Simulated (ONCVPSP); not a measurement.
Building the ONCV potential for aluminium (Al) (PBEsol, non-relativistic).

```json
{
 "Element": "aluminium (Al)",
 "Generator": "ONCVPSP 4.0.1",
 "Type": "optimised norm-conserving Vanderbilt (ONCV)",
 "Functional": "PBEsol",
 "Relativity": "non-relativistic",
 "Frozen core": "[Ne]",
 "Valence charge": "3",
 "Reference configuration": "3s2 3p1",
 "Partial waves": "3s: rc 1.90 bohr, ncon 4, nbas 8, qcut 3.3 1/bohr, 2 projectors, debl 3.7 Ha; 3p: rc 2.15 bohr, ncon 4, nbas 7, qcut 3.1 1/bohr, 2 projectors, debl 3.4 Ha",
 "Local potential": "polynomial inside 1.30 bohr (lpopt 5, dvloc0 3 Ha)",
 "Core correction": "none"
}
```

Problem. Estimate the cutoffs (Ha) at which the residual kinetic energy of the hardest occupied pseudo-wave falls to 1 and 0.1 mHa per electron.

Solution. 5.5 Ha and 22 Ha. The cutoffs count occupied waves only; projector 2 of the s channel, the hardest unoccupied one, needs 48 Ha at the loose tolerance.

Problem. Does the potential have ghost states?

Solution. No bound ghost flagged; GHOST(+) flagged for s at 156.0 eV.

Problem. Which valence shell sets the plane-wave cutoff?

Solution. 3s: 5 Ha for 1 mHa per electron, against 2 Ha for 3p.

Problem. Tests: 3s2 3p0; 3s1 3p0; 3s2 3p0.5; 3s1 3p2. Which has the largest error in its energy relative to the reference configuration, and how large is it?

Solution. 3s1 3p0, with +13 meV (all-electron minus pseudo) on +24.88 eV.

Timing: the ONCVPSP run behind this took 2.1 s on one thread (processor not recorded).
